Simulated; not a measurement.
The thorium ion Th0.25+, configuration [Rn] 6d1.75 7s2 (fractional occupations, a model configuration). Method: Dirac Kohn-Sham, PBE, spin-unpolarised, spherical densities, finite nucleus; open shells are shared between the two j in proportion to 2j + 1; Fermi nuclear charge, rms radius 5.7848 fm; computed with a radial shooting solver on a logarithmic mesh with Libxc functionals. Some entries of the table are withheld. Estimate them.

| orbital | occ. | eigenvalue (eV) | <r> (bohr) |
|---|---|---|---|
| 1s1/2 | 2 | -109665.9 | 0.01411 |
| 2s1/2 | 2 | -20316.86 | 0.05847 |
| 2p1/2 | 2 | (1) | 0.04746 |
| 2p3/2 | 4 | (2) | 0.05741 |
| 3s1/2 | 2 | -5092.343 | 0.1521 |
| 3p1/2 | 2 | -4760.277 | 0.1430 |
| 3p3/2 | 4 | -3974.143 | 0.1610 |
| 3d3/2 | 4 | (3) | (4) |
| 3d5/2 | 6 | (5) | (6) |
| 4s1/2 | 2 | -1281.230 | 0.3316 |
| 4p1/2 | 2 | -1131.883 | 0.3303 |
| 4p3/2 | 4 | -929.2897 | 0.3663 |
| 4d3/2 | 4 | -688.3666 | 0.3643 |
| 4d5/2 | 6 | -650.8838 | 0.3752 |
| 4f5/2 | 6 | -334.9164 | 0.3676 |
| 4f7/2 | 8 | -325.3610 | 0.3731 |
| 5s1/2 | 2 | -283.2581 | 0.6984 |
| 5p1/2 | 2 | (7) | 0.7288 |
| 5p3/2 | 4 | (8) | 0.8077 |
| 5d3/2 | 4 | -96.2149 | 0.9136 |
| 5d5/2 | 6 | -89.3821 | 0.9419 |
| 6s1/2 | 2 | -47.2654 | 1.538 |
| 6p1/2 | 2 | (9) | (10) |
| 6p3/2 | 4 | (11) | (12) |
| 7s1/2 | 2 | -5.7346 | 3.972 |
| 6d3/2 | 0.7 | -4.9029 | 2.978 |
| 6d5/2 | 1.05 | -4.3553 | 3.131 |

Answer. 
(1) 2p1/2 eigenvalue (eV): -19594.87
(2) 2p3/2 eigenvalue (eV): -16162.32
(3) 3d3/2 eigenvalue (eV): -3437.264
(4) 3d3/2 <r> (bohr): 0.1390
(5) 3d5/2 eigenvalue (eV): -3275.907
(6) 3d5/2 <r> (bohr): 0.1443
(7) 5p1/2 eigenvalue (eV): -226.2974
(8) 5p3/2 eigenvalue (eV): -179.9020
(9) 6p1/2 eigenvalue (eV): -30.8313
(10) 6p1/2 <r> (bohr): 1.718
(11) 6p3/2 eigenvalue (eV): -22.9851
(12) 6p3/2 <r> (bohr): 1.942

The run behind this took 0.17 s of wall time on one thread (processor not recorded).
